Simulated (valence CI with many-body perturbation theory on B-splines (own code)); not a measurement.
Results of a calculation; reference values are marked as such.
## Run record, Np¹¹⁺

Method: valence CI with perturbative core correlation (CI+MBPT): four valence electrons over a frozen Dirac-Fock core [Xe] 4f14 5d10, a basis of 8 s, 8 p, 9 d, 9 f, 6 g, 3 h, 2 i functions for each j, with the one-electron correlation potential Σ1 (screened to all orders), the two-electron term Σ2, the three-electron term Σ3, Breit, model QED; selected single and double excitations, second order for the rest, scaled by the run's own slope (own B-spline code, finite nucleus).

Command, and the settings that its task file holds:

```sh
python run_cv.py task.json out
```

```
atom Np  Z=93  mass_number=237  rms_radius_fm=5.7436
core [Xe] 4f14 5d10
valence 6s2 6p2
avg = 1
basis = L
breit = 1
cap = 40000
capref = 1200
cscale = 1
de = 0.0
dress = 0
eps = 2e-08
extrap = 1
h = 0.27
hh = 1
l2 = 3
lcore = 6
maxit = 60
n2 = 5
natural = 1
nlev = 60
nno = [5, 5, 6, 7, 5, 3, 2]
nroot = 26
nsp = [3, 3, 3, 2, 1, 0, 0]
pt2 = 1
qed = 1
rpa = 1
s1 = 1
s2 = 1
s3 = 1
screen = 1
tol = 2e-05
whole = 1
```

It took 8.6 min on 1 thread of Intel(R) Xeon(R) Processor @ 2.30GHz, with other jobs on the host.

Log. The first blocks belong to the next ion, which gives the ionisation energy. Fields: 2J, parity (1 odd), roots, reference size, generating configurations, candidates as configurations/state functions, variational space P, stored matrix elements, Davidson steps; e2 is the range of second-order energies in hartree. The first line gives the box (bohr), its intervals, the orbitals and the steps of their self-consistent field. Window is the range of levels sought, series limit the energy at which the first omitted orbital would enter, core excitation an estimate of the first excitation out of the core, left out the lowest levels not solved, and shifts from estimates the range by which levels moved from their first estimate, all in cm⁻¹.

```
rmax 12.1 intervals 62 orbitals 82 references ['6s2 6p2', '5f 6s2 6p', '5f2 6s2', '6s 6p3', '5f 6s 6p2'] scf 6 t 1.9
2J=1 par=1 roots 2 ref 25 generators 12 cand 7900/12026 P 1956/2821 nnz 1.1e+06 it 6
2J=1 par=1 roots 2 ref 25 generators 28 cand 14419/22706 P 3112/4562 nnz 2.5e+06 it 5
   second order: generators 53 cand 17776/28136 e2 -0.00004 -0.00001
reference levels 868, estimated 326, window 426230 1/cm; series limit 961329, core excitation 780030
2J=0 par=0 roots 4 ref 36 generators 12 cand 21002/38776 P 4445/7275 nnz 4.1e+06 it 5
2J=0 par=0 roots 4 ref 36 generators 44 cand 63407/154123 P 7462/12874 nnz 9e+06 it 7
   second order: generators 93 cand 121186/306580 e2 -0.00013 -0.00004
2J=2 par=0 roots 4 ref 74 generators 16 cand 31418/159235 P 2484/7998 nnz 5.7e+06 it 5
2J=2 par=0 roots 4 ref 74 generators 51 cand 72806/421984 P 7569/28167 nnz 5.2e+07 it 7
   second order: generators 111 cand 132465/835241 e2 -0.00023 -0.00008
2J=4 par=0 roots 9 ref 111 generators 29 cand 37432/285895 P 2386/8000 nnz 6.1e+06 it 9
2J=4 par=0 roots 9 ref 111 generators 82 cand 90415/800095 P 8475/40000 nnz 1e+08 it 9
   second order: generators 184 cand 166336/1569148 e2 -0.00047 -0.00015
2J=6 par=0 roots 6 ref 102 generators 23 cand 38059/347302 P 2083/7991 nnz 6.5e+06 it 6
2J=6 par=0 roots 6 ref 102 generators 65 cand 86197/834180 P 7465/40000 nnz 1.1e+08 it 8
   second order: generators 137 cand 144399/1568310 e2 -0.00043 -0.00017
2J=8 par=0 roots 6 ref 95 generators 17 cand 30588/279893 P 1988/7996 nnz 7.6e+06 it 7
2J=8 par=0 roots 6 ref 95 generators 51 cand 64832/770772 P 6413/37609 nnz 1.2e+08 it 8
   second order: generators 117 cand 124313/1614308 e2 -0.00039 -0.00026
2J=10 par=0 roots 2 ref 62 generators 8 cand 26204/236519 P 1571/7997 nnz 8.9e+06 it 5
2J=10 par=0 roots 2 ref 62 generators 26 cand 53911/576541 P 4675/28762 nnz 8.9e+07 it 5
   second order: generators 53 cand 85566/1030808 e2 -0.00025 -0.00018
2J=12 par=0 roots 2 ref 39 generators 6 cand 14226/123528 P 1692/7996 nnz 1e+07 it 5
2J=12 par=0 roots 2 ref 39 generators 16 cand 43117/491638 P 4195/24746 nnz 7.1e+07 it 7
   second order: generators 39 cand 65438/793399 e2 -0.00024 -0.00018
2J=4 par=1 roots 15 ref 63 generators 29 cand 37506/290020 P 2035/7998 nnz 6.5e+06 it 10
2J=4 par=1 roots 15 ref 63 generators 61 cand 71298/543451 P 8238/39995 nnz 9.6e+07 it 11
   second order: generators 139 cand 134532/1131165 e2 -0.00086 -0.00019
2J=6 par=1 roots 14 ref 64 generators 24 cand 38256/354876 P 1904/7998 nnz 6.7e+06 it 9
...
2J=0 par=1 roots 4 ref 15 generators 41 cand 57146/134326 P 10677/19493 nnz 2e+07 it 8
   second order: generators 91 cand 112704/290892 e2 -0.00014 -0.00006
2J=12 par=1 roots 4 ref 25 generators 10 cand 21081/180978 P 1843/7997 nnz 7e+06 it 5
2J=12 par=1 roots 4 ref 25 generators 27 cand 53203/558430 P 6581/39291 nnz 1.2e+08 it 8
   second order: generators 67 cand 91276/1066099 e2 -0.00031 -0.00022
2J=14 par=1 roots 2 ref 13 generators 6 cand 13712/106778 P 1989/7992 nnz 7.4e+06 it 5
2J=14 par=1 roots 2 ref 13 generators 14 cand 29478/303975 P 5703/31295 nnz 8.5e+07 it 6
   second order: generators 40 cand 60709/646445 e2 -0.00027 -0.00019
left out: unestimated 603838, estimated 451970, shifts from estimates -12 to 162
operators 10.4
```

The Davidson iterations converged.

No measured spectrum was set against this ion. As an estimate, levels hold to about 250 cm⁻¹ or 0.2 % of their energy and the worst to 1 %, as in measured heavy ions of charge 2 to 7; those with d or f electrons hold less well. Core correlation moves these levels by up to 22000 cm⁻¹, and in measured spectra 5 to 20 % of such shifts remained as error; rates that hang on mixing are uncertain with them.

| Item | Value |
| --- | --- |
| Valence energy | -31.88564 hartree |
| Ionisation energy | 180 eV (NIST: 179 ± 2.5 eV (theoretical)) |
| Reference configurations for the orbitals | 6s2 6p2, 5f 6s2 6p, 5f2 6s2, 6s 6p3, 5f 6s 6p2 |
| Radial orbitals | 82 |
| Box radius | 12.14 bohr |
| Largest variational space | 40000 |
| Lowest levels | (6s^2 6p1/2^2) J=0 0.0, (6s^2 6p1/2 6p3/2) J=1 113610, (6s^2 6p1/2 6p3/2) J=2 117170, (5f5/2 6s^2 6p1/2) J=3 122350, (5f5/2 6s^2 6p1/2) J=2 135620, (5f7/2 6s^2 6p1/2) J=3 136730, (5f7/2 6s^2 6p1/2) J=4 139420, (6s^2 6p3/2^2) J=2 240000, (5f5/2 6s^2 6p3/2) J=3 242800, (5f5/2 6s^2 6p3/2) J=4 249220, (5f5/2 6s^2 6p3/2) J=2 251080, (5f5/2 6s^2 6p3/2) J=1 255900, (5f7/2 6s^2 6p3/2) J=3 257330, (5f5/2^2 6s^2) J=4 [a] 257750 cm⁻¹ |

Levels are named by their leading jj configuration (3d3/2^4 stands for four electrons in 3d with j = 3/2), which in mixed levels can hold well under half, so a name can repeat and another be missing. Letters in brackets count levels of one name in rising energy.
